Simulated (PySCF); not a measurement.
PySCF input file for Al(F)(Cl)(vinyl) (C2H3AlClF), SMILES C=[CH][Al]([F])[Cl], B3LYP/def2-TZVP. Geometry optimised at PBE0-D3(BJ)/def2-SVP. One conformer was computed; it need not be the lowest.

```python
import numpy as np
from pyscf import gto, scf, dft, lo
from pyscf.data import radii
from pyscf.prop.polarizability import rks as pol

mol = gto.M(
    atom='''
    Al    0.51665904    0.15746740    0.00000000
    F     1.94147849    1.00744976    0.00000000
    Cl   -1.25770250    1.26853013    0.00000000
    C     0.45097825   -1.76148660    0.00000000
    C    -0.73084060   -2.39818744    0.00000000
    H     1.36201795   -2.37415298    0.00000000
    H    -0.80854295   -3.49273053    0.00000000
    H    -1.68323233   -1.85420846    0.00000000
    ''',
    basis='def2-TZVP',
    charge=0,
    spin=0,
    symmetry=True,
    max_memory=1600,
    verbose=4,
)
mf = dft.RKS(mol, xc='b3lyp').density_fit(auxbasis='def2-universal-jkfit')
mf.grids.level = 3
mf.conv_tol = 1e-10
mf.max_cycle = 100
mf.kernel()
mf.analyze()

# [left out here: the lines that compute and print the populations, bond orders and multipoles]
```

It prints:

```
PySCF version 2.14.0

[INPUT] verbose = 4
[INPUT] num. atoms = 8
[INPUT] num. electrons = 54
[INPUT] charge = 0
[INPUT] spin (= nelec alpha-beta = 2S) = 0
[INPUT] symmetry True subgroup None
[INPUT] Mole.unit = angstrom
[INPUT] Symbol           X                Y                Z      unit          X                Y                Z       unit  Magmom
[INPUT]  1 Al     0.516659040000   0.157467400000   0.000000000000 AA    0.976344085381   0.297570259547   0.000000000000 Bohr   0.0
[INPUT]  2 F      1.941478490000   1.007449760000   0.000000000000 AA    3.668862622834   1.903804130659   0.000000000000 Bohr   0.0
[INPUT]  3 Cl    -1.257702500000   1.268530130000   0.000000000000 AA   -2.376713271181   2.397174526459   0.000000000000 Bohr   0.0
[INPUT]  4 C      0.450978250000  -1.761486600000   0.000000000000 AA    0.852225380636  -3.328727246091   0.000000000000 Bohr   0.0
[INPUT]  5 C     -0.730840600000  -2.398187440000   0.000000000000 AA   -1.381088574713  -4.531917456972   0.000000000000 Bohr   0.0
[INPUT]  6 H      1.362017950000  -2.374152980000   0.000000000000 AA    2.573840902242  -4.486498910020   0.000000000000 Bohr   0.0
[INPUT]  7 H     -0.808542950000  -3.492730530000   0.000000000000 AA   -1.527924735448  -6.600304128607   0.000000000000 Bohr   0.0
[INPUT]  8 H     -1.683232330000  -1.854208460000   0.000000000000 AA   -3.180848107714  -3.503946167252   0.000000000000 Bohr   0.0

nuclear repulsion = 244.940745965114
point group symmetry = Cs
symmetry origin: [1.64477485e-17 1.39979690e-09 0.00000000e+00]
symmetry axis x: [1.00000000e+00 2.09657757e-09 0.00000000e+00]
symmetry axis y: [-2.09657757e-09  1.00000000e+00  0.00000000e+00]
symmetry axis z: [0. 0. 1.]
num. orbitals of irrep A' = 128
num. orbitals of irrep A" = 57
number of shells = 71
number of NR pGTOs = 288
number of NR cGTOs = 185
basis = def2-TZVP
ecp = {}


[settings echo left out]
init E= -880.917085677088
[...]
MO #129 (A' #89), energy= 2.58627177457691 occ= 0
MO #130 (A' #90), energy= 2.60345855683241 occ= 0
MO #131 (A' #91), energy= 2.67639897043696 occ= 0
MO #132 (A' #92), energy= 2.6982508937879 occ= 0
MO #133 (A' #93), energy= 2.72693937708629 occ= 0
MO #134 (A" #41), energy= 2.82027363559115 occ= 0
MO #135 (A' #94), energy= 2.82240811571956 occ= 0
MO #136 (A' #95), energy= 2.85608959365057 occ= 0
MO #137 (A" #42), energy= 2.86456363807384 occ= 0
MO #138 (A' #96), energy= 2.94452099221196 occ= 0
MO #139 (A" #43), energy= 3.04278896183791 occ= 0
MO #140 (A" #44), energy= 3.11343350483737 occ= 0
MO #141 (A' #97), energy= 3.12902444852285 occ= 0
MO #142 (A" #45), energy= 3.14945424020186 occ= 0
MO #143 (A' #98), energy= 3.15521070841698 occ= 0
MO #144 (A' #99), energy= 3.26084825607795 occ= 0
MO #145 (A" #46), energy= 3.27598366753082 occ= 0
MO #146 (A" #47), energy= 3.30006565530281 occ= 0
MO #147 (A' #100), energy= 3.34592007186703 occ= 0
MO #148 (A' #101), energy= 3.3894281640089 occ= 0
MO #149 (A" #48), energy= 3.42370802929371 occ= 0
MO #150 (A' #102), energy= 3.59284371162164 occ= 0
MO #151 (A' #103), energy= 3.60275938118 occ= 0
MO #152 (A" #49), energy= 3.62447166083631 occ= 0
MO #153 (A' #104), energy= 3.66175100724013 occ= 0
MO #154 (A' #105), energy= 3.69950600582258 occ= 0
MO #155 (A' #106), energy= 3.99541032220719 occ= 0
MO #156 (A' #107), energy= 4.05791281930076 occ= 0
MO #157 (A' #108), energy= 4.14064395514995 occ= 0
MO #158 (A" #50), energy= 4.30974898203412 occ= 0
MO #159 (A' #109), energy= 4.32120364875984 occ= 0
MO #160 (A' #110), energy= 4.5355465264639 occ= 0
MO #161 (A' #111), energy= 4.60940014150286 occ= 0
MO #162 (A' #112), energy= 4.70737397181257 occ= 0
MO #163 (A' #113), energy= 6.86625085363018 occ= 0
MO #164 (A" #51), energy= 6.87130040736066 occ= 0
MO #165 (A' #114), energy= 6.88274514968752 occ= 0
MO #166 (A" #52), energy= 6.88299469412239 occ= 0
MO #167 (A" #53), energy= 6.88721884156225 occ= 0
MO #168 (A' #115), energy= 6.89014181716755 occ= 0
MO #169 (A' #116), energy= 6.89299595812889 occ= 0
MO #170 (A' #117), energy= 7.90032387199099 occ= 0
MO #171 (A" #54), energy= 8.32458820589876 occ= 0
MO #172 (A' #118), energy= 8.36101986433754 occ= 0
MO #173 (A" #55), energy= 8.50855895456601 occ= 0
MO #174 (A' #119), energy= 8.63994660760781 occ= 0
MO #175 (A' #120), energy= 8.68526465260177 occ= 0
MO #176 (A" #56), energy= 9.13154818319959 occ= 0
MO #177 (A' #121), energy= 9.49109815939859 occ= 0
MO #178 (A' #122), energy= 9.73702321909546 occ= 0
MO #179 (A" #57), energy= 10.7012974877096 occ= 0
MO #180 (A' #123), energy= 10.7679892582386 occ= 0
MO #181 (A' #124), energy= 10.9967478477545 occ= 0
MO #182 (A' #125), energy= 21.9635622622123 occ= 0
MO #183 (A' #126), energy= 22.4615719689991 occ= 0
MO #184 (A' #127), energy= 24.8657981340033 occ= 0
MO #185 (A' #128), energy= 56.8585025291895 occ= 0
 ** Mulliken pop on meta-lowdin orthogonal AOs  **
 ** Mulliken pop  **
pop of  0 Al 1s           1.99997
pop of  0 Al 2s           1.99934
pop of  0 Al 3s           0.70458
pop of  0 Al 4s           0.00899
pop of  0 Al 5s           0.00020
pop of  0 Al 2px          1.99982
pop of  0 Al 2py          1.99983
pop of  0 Al 2pz          1.99976
pop of  0 Al 3px          0.35425
pop of  0 Al 3py          0.50280
pop of  0 Al 3pz          0.27344
pop of  0 Al 4px          0.01263
pop of  0 Al 4py          0.01126
pop of  0 Al 4pz          0.00179
pop of  0 Al 5px          0.00063
pop of  0 Al 5py          0.00052
pop of  0 Al 5pz          0.00020
pop of  0 Al 6px          0.00062
pop of  0 Al 6py          0.00060
pop of  0 Al 6pz          0.00008
pop of  0 Al 3dxy         0.00519
pop of  0 Al 3dyz         0.00747
pop of  0 Al 3dz^2        0.00205
pop of  0 Al 3dxz         0.01176
pop of  0 Al 3dx2-y2      0.01070
pop of  0 Al 4dxy         0.00459
pop of  0 Al 4dyz         0.00026
pop of  0 Al 4dz^2        0.00049
pop of  0 Al 4dxz         0.00054
pop of  0 Al 4dx2-y2      0.00239
pop of  0 Al 4f-3         0.00119
pop of  0 Al 4f-2         0.00052
pop of  0 Al 4f-1         0.00054
pop of  0 Al 4f+0         0.00094
pop of  0 Al 4f+1         0.00034
pop of  0 Al 4f+2         0.00008
pop of  0 Al 4f+3         0.00170
pop of  1 F 1s            1.99996
pop of  1 F 2s            1.83450
pop of  1 F 3s            0.00123
pop of  1 F 4s            0.00026
pop of  1 F 5s            0.00004
pop of  1 F 2px           1.87375
pop of  1 F 2py           1.90873
pop of  1 F 2pz           1.90019
pop of  1 F 3px           0.00104
pop of  1 F 3py           0.00176
pop of  1 F 3pz           0.00175
pop of  1 F 4px           0.00070
pop of  1 F 4py           0.00032
pop of  1 F 4pz           0.00011
pop of  1 F 3dxy          0.00252
pop of  1 F 3dyz          0.00043
pop of  1 F 3dz^2         0.00088
pop of  1 F 3dxz          0.00115
pop of  1 F 3dx2-y2       0.00173
pop of  1 F 4dxy          0.00048
pop of  1 F 4dyz          0.00007
pop of  1 F 4dz^2         0.00017
pop of  1 F 4dxz          0.00019
pop of  1 F 4dx2-y2       0.00029
pop of  1 F 4f-3          0.00006
pop of  1 F 4f-2          0.00002
pop of  1 F 4f-1          0.00001
pop of  1 F 4f+0          0.00001
pop of  1 F 4f+1          0.00002
pop of  1 F 4f+2          0.00001
pop of  1 F 4f+3          0.00004
pop of  2 Cl 1s           1.99999
pop of  2 Cl 2s           1.99969
pop of  2 Cl 3s           1.82832
pop of  2 Cl 4s           0.00087
pop of  2 Cl 5s           0.00019
pop of  2 Cl 2px          1.99991
pop of  2 Cl 2py          1.99991
pop of  2 Cl 2pz          1.99992
pop of  2 Cl 3px          1.74294
pop of  2 Cl 3py          1.85258
pop of  2 Cl 3pz          1.88299
pop of  2 Cl 4px          0.00064
pop of  2 Cl 4py          0.00106
pop of  2 Cl 4pz          0.00042
pop of  2 Cl 5px          0.00044
pop of  2 Cl 5py          0.00020
pop of  2 Cl 5pz          0.00010
pop of  2 Cl 6px          0.00007
pop of  2 Cl 6py          0.00009
pop of  2 Cl 6pz          0.00007
pop of  2 Cl 3dxy         0.00719
pop of  2 Cl 3dyz         0.00122
pop of  2 Cl 3dz^2        0.00246
pop of  2 Cl 3dxz         0.00258
pop of  2 Cl 3dx2-y2      0.00402
pop of  2 Cl 4dxy         0.00055
pop of  2 Cl 4dyz         0.00013
pop of  2 Cl 4dz^2        0.00016
pop of  2 Cl 4dxz         0.00024
pop of  2 Cl 4dx2-y2      0.00031
pop of  2 Cl 4f-3         0.00057
pop of  2 Cl 4f-2         0.00016
pop of  2 Cl 4f-1         0.00009
pop of  2 Cl 4f+0         0.00009
pop of  2 Cl 4f+1         0.00019
pop of  2 Cl 4f+2         0.00004
pop of  2 Cl 4f+3         0.00023
pop of  3 C 1s            1.99989
pop of  3 C 2s            1.08006
pop of  3 C 3s            0.00278
pop of  3 C 4s            0.00190
pop of  3 C 5s            0.00026
pop of  3 C 2px           1.08726
pop of  3 C 2py           1.23271
pop of  3 C 2pz           0.98355
pop of  3 C 3px           0.00291
pop of  3 C 3py           0.00273
pop of  3 C 3pz           0.00278
pop of  3 C 4px           0.00081
pop of  3 C 4py           0.00102
pop of  3 C 4pz           0.00029
pop of  3 C 3dxy          0.00099
pop of  3 C 3dyz          0.00006
pop of  3 C 3dz^2         0.00217
pop of  3 C 3dxz          0.00063
pop of  3 C 3dx2-y2       0.00183
pop of  3 C 4dxy          0.00052
pop of  3 C 4dyz          0.00023
pop of  3 C 4dz^2         0.00012
pop of  3 C 4dxz          0.00007
pop of  3 C 4dx2-y2       0.00046
pop of  3 C 4f-3          0.00118
pop of  3 C 4f-2          0.00001
pop of  3 C 4f-1          0.00042
pop of  3 C 4f+0          0.00024
pop of  3 C 4f+1          0.00044
pop of  3 C 4f+2          0.00002
pop of  3 C 4f+3          0.00012
pop of  4 C 1s            1.99989
pop of  4 C 2s            1.02969
pop of  4 C 3s            0.00340
pop of  4 C 4s            0.00054
pop of  4 C 5s            0.00007
pop of  4 C 2px           1.09306
pop of  4 C 2py           1.10741
pop of  4 C 2pz           0.91925
pop of  4 C 3px           0.00541
pop of  4 C 3py           0.00327
pop of  4 C 3pz           0.00210
pop of  4 C 4px           0.00070
pop of  4 C 4py           0.00059
pop of  4 C 4pz           0.00072
pop of  4 C 3dxy          0.00200
pop of  4 C 3dyz          0.00023
pop of  4 C 3dz^2         0.00210
pop of  4 C 3dxz          0.00042
pop of  4 C 3dx2-y2       0.00128
pop of  4 C 4dxy          0.00015
pop of  4 C 4dyz          0.00001
pop of  4 C 4dz^2         0.00004
pop of  4 C 4dxz          0.00006
pop of  4 C 4dx2-y2       0.00049
pop of  4 C 4f-3          0.00114
pop of  4 C 4f-2          0.00000
pop of  4 C 4f-1          0.00043
pop of  4 C 4f+0          0.00015
pop of  4 C 4f+1          0.00047
pop of  4 C 4f+2          0.00000
pop of  4 C 4f+3          0.00014
pop of  5 H 1s            0.86430
pop of  5 H 2s            0.00452
pop of  5 H 3s            0.00258
pop of  5 H 2px           0.00050
pop of  5 H 2py           0.00026
pop of  5 H 2pz           0.00014
pop of  6 H 1s            0.87013
pop of  6 H 2s            0.00528
pop of  6 H 3s            0.00279
pop of  6 H 2px           0.00006
pop of  6 H 2py           0.00080
pop of  6 H 2pz           0.00014
pop of  7 H 1s            0.87081
pop of  7 H 2s            0.00503
pop of  7 H 3s            0.00278
pop of  7 H 2px           0.00070
pop of  7 H 2py           0.00023
pop of  7 H 2pz           0.00016
 [note: PySCF takes these on meta-Lowdin orbitals]
 ** Mulliken atomic charges  **
charge of    0Al =      1.07793
charge of    1F =     -0.53243
charge of    2Cl =     -0.33061
charge of    3C =     -0.40845
charge of    4C =     -0.17523
charge of    5H =      0.12771
charge of    6H =      0.12079
charge of    7H =      0.12029
Dipole moment(X, Y, Z, Debye): -0.43826, -2.34731,  0.00000
Mulliken charges [ 0.6918 -0.3426 -0.2513 -0.2629 -0.2213  0.1307  0.1212  0.1344] spin [0. 0. 0. 0. 0. 0. 0. 0.]
lowdin charges [-0.2038 -0.0238  0.3051 -0.3056 -0.1697  0.1485  0.1201  0.1292] spin [0. 0. 0. 0. 0. 0. 0. 0.]
meta_lowdin charges [ 1.0779 -0.5324 -0.3306 -0.4084 -0.1752  0.1277  0.1208  0.1203] spin [0. 0. 0. 0. 0. 0. 0. 0.]
IAO charges [ 1.2266 -0.5678 -0.3617 -0.5216 -0.232   0.1576  0.1501  0.1487] spin [0. 0. 0. 0. 0. 0. 0. 0.]
bond order Al1-F2: Mayer 1.089, Wiberg (Lowdin) 1.700
bond order Al1-Cl3: Mayer 1.191, Wiberg (Lowdin) 1.993
bond order Al1-C4: Mayer 1.005, Wiberg (Lowdin) 1.088
bond order Al1-C5: Mayer 0.116, Wiberg (Lowdin) 0.345
bond order C4-C5: Mayer 1.896, Wiberg (Lowdin) 2.191
bond order C4-H6: Mayer 0.925, Wiberg (Lowdin) 0.830
bond order C5-H6: Mayer 0.005, Wiberg (Lowdin) 0.114
bond order C4-H7: Mayer 0.006, Wiberg (Lowdin) 0.112
bond order C5-H7: Mayer 0.951, Wiberg (Lowdin) 0.894
bond order C4-H8: Mayer -0.001, Wiberg (Lowdin) 0.108
bond order C5-H8: Mayer 0.948, Wiberg (Lowdin) 0.881
dipole / D [-0.4383 -2.3473  0.    ] traceless quadrupole (Buckingham) / D A [[-4.7395 -1.3708  0.    ]
 [-1.3708  1.4657  0.    ]
 [ 0.      0.      3.2738]]
ESP charges [ 0.9197 -0.4218 -0.2901 -0.3619 -0.3331  0.1564  0.1892  0.1416]
Isotropic polarizability 56.680942163
Polarizability anisotropy 24.7757668013
 [note: in bohr^3; PySCF takes this from the diagonal elements only, leaving out xy = 2.46, so the rotation-invariant anisotropy is slightly larger]
```

Self-consistency was reached.
